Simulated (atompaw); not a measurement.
Plane-wave convergence, PAW (atompaw) potential for Pm (Z = 61)

- Element: promethium (Pm)
- Generator: atompaw 4.2.0.5
- Type: PAW
- Functional: PBEsol
- Relativity: scalar-relativistic
- Frozen core: [Xe] 4f4
- Valence charge: 3
- Reference configuration: 5d1 6s1.75 6p0 (charge +0.25)
- Partial waves: 6s (bound): rc 3.00 bohr; 6s channel at 3.5 Ry: rc 3.00 bohr; 6p (bound, empty): rc 3.00 bohr; 6p channel at 1.6 Ry: rc 3.00 bohr; 5d (bound): rc 3.00 bohr; 5d channel at 0.3 Ry: rc 2.80 bohr
- Local potential: bessel scheme, radius 2.70 bohr
- Core correction: smooth core density matched at 2.35 bohr
- Augmentation charge: besselshape compensation charge, radius 2.75 bohr; PAW radius 3.00 bohr; waves and projectors: custom rrkj vanderbiltortho

The pseudo-atom Hamiltonian at the reference potential is diagonalised in spherical Bessel functions j_l(qr) that vanish at 20 bohr, with q² up to the cutoff. All-electron valence levels (Ry): 6s -0.3780, 6p -0.1712, 5d -0.3085.

**Question.** How do the lowest levels (Ry) of each channel move with the cutoff, and are there ghosts?

**Answer.**

```
cutoff (Ry)     s #1     p #1     p #2     d #1    d #2    f #1    f #2  Σ f·Δε (mRy)
          8  -0.3780  -0.1881   0.0009  -0.3032  0.0025  0.0566  0.1581           5.4
         10  -0.3780  -0.1915   0.0003  -0.3077  0.0020  0.0566  0.1581           0.9
         12  -0.3780  -0.7031  -0.1336  -0.3084  0.0018  0.0566  0.1581           0.2
         15  -0.3780  -2.4763  -0.1706  -0.3084  0.0018  0.0566  0.1581           0.2
        400  -0.3781  -2.6231  -0.1712  -0.3085  0.0018  0.0566  0.1581           0.0
```

Result: ghost state, extra bound levels that the all-electron valence spectrum of the same l lacks: p at -35.7 eV (a true bound ghost makes a file unfit for plane-wave use); 10 mRy is reached at 8 Ry and 1 mRy at 10 Ry.

The cutoffs count occupied waves only; the empty 6p level needs 15 Ry at the loose tolerance.

Run time: the atompaw run behind this needed 31 s of wall time on one thread (processor not recorded).
